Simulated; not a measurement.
Values are calculated unless marked as measured or tabulated.
Problem. Coherent X-ray form factor from a spherical all-electron density. Level of theory: Dirac Kohn-Sham, BLYP, spin-unpolarised, spherical densities, finite nucleus; Fermi nuclear charge, rms radius of each element as measured or else 0.836 A^(1/3) + 0.57 fm (a radial shooting solver on a logarithmic mesh with Libxc functionals).

| sin(theta)/lambda (1/angstrom) | f0 (electrons) |
|---|---|
| 0.05 | 93.351 |
| 0.1 | 89.500 |
| 0.15 | 84.941 |
| 0.2 | 80.251 |
| 0.25 | 75.635 |
| 0.3 | 71.251 |
| 0.4 | 63.522 |
| 0.5 | 57.168 |
| 0.6 | 51.860 |
| 0.8 | 43.388 |
| 1 | 36.943 |
| 1.25 | 30.713 |
| 1.5 | 25.728 |
| 2 | 18.662 |

The species is in the configuration that NIST lists as its ground one. Which atom or ion scatters so?

Solution. Neutral americium, [Rn] 5f7 7s2. Extrapolating in s^2 from the first two rows gives f0(0) = 94.6, near the electron count 95; among species with that count, the fall with angle is slower the higher Z, and the table is that of Z = 95; from so few rows the species is fixed only to a neighbour or two.

The run behind this needed 0.31 s of wall time on one thread (processor not recorded).
